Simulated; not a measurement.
A nudged elastic band was laid between two geometries of C2H2F2SSi (8 atoms, charge 0, multiplicity 1).

All numbers below come from RKS BLYP-D4/6-31G*.

```json
{
 "movable images": "5",
 "climbing image": "yes",
 "spring": "5.0 eV/Å²",
 "optimiser": "quadratic models (default)",
 "start path": "IDPP",
 "force threshold": "0.05 eV/Å",
 "iteration limit": "60",
 "end points": "relaxed"
}
```

Image 0:

```xyz
8
Properties=species:S:1:pos:R:3
F 0.433 -1.672 1.710
Si 1.396 -0.440 1.191
F 2.145 -1.167 -0.084
C -0.646 0.039 -0.635
C -0.890 1.335 -0.471
S -1.111 2.868 -0.213
H -1.250 -0.712 -0.117
H 0.014 -0.308 -1.436
```

Image 6:

```xyz
8
Properties=species:S:1:pos:R:3
F 0.393 -1.495 1.820
Si 0.731 -0.530 0.570
F 2.280 -0.740 0.169
C -0.617 -0.211 -0.674
C -0.175 1.031 0.169
S -0.323 2.637 -0.036
H -1.568 -0.641 -0.306
H -0.628 -0.108 -1.768
```

Task: Which bonds break or form, and what moves?

Result: Bonds formed: Si2–C4, Si2–C5. C2H2S + F2Si becomes C2H2F2SSi.

Task: What energy profile does the band end with?

Result: The run converged. The highest image is number 4 of 0 to 6, 10.1 kcal/mol above the first end and 8.9 kcal/mol above the last; the last end lies 1.3 kcal/mol above the first. A vibrational analysis at the climbing image gives one clearly imaginary mode, 224i cm⁻¹: a first-order saddle point.

```
image  path coordinate (Å)  energy (kcal/mol)  Si2–C4 (Å)  Si2–C5 (Å)
    0                 0.00                0.0        2.78        3.34
    1                 0.91               -0.1        2.74        3.34
    2                 1.82                0.4        2.89        3.14
    3                 2.73                3.6        2.97        2.89
    4                 3.64               10.1        2.30        1.95
    5                 4.26                2.9        1.92        1.85
    6                 4.88                1.3        1.86        1.85
```

Task: What is the geometry of the highest image?

Result: 
```xyz
8
Properties=species:S:1:pos:R:3
F 0.376 -1.807 1.437
Si 0.786 -0.316 0.932
F 2.334 -0.391 0.468
C -0.823 -0.109 -0.692
C -0.320 0.994 0.004
S 0.034 2.574 -0.273
H -1.222 -0.988 -0.176
H -1.073 -0.014 -1.756
```

Task: What are the harmonic wavenumbers there?

Result: 224i, 80, 148, 182, 227, 328, 381, 477, 619, 746, 790, 863, 920, 1033, 1395, 1476, 3046, 3128 cm⁻¹.

The band took 33 iterations and about 10 core-minutes.

Run time: 5.2 min on 2 threads of Arm Neoverse V1, on a shared host, peak memory 0.14 GiB.
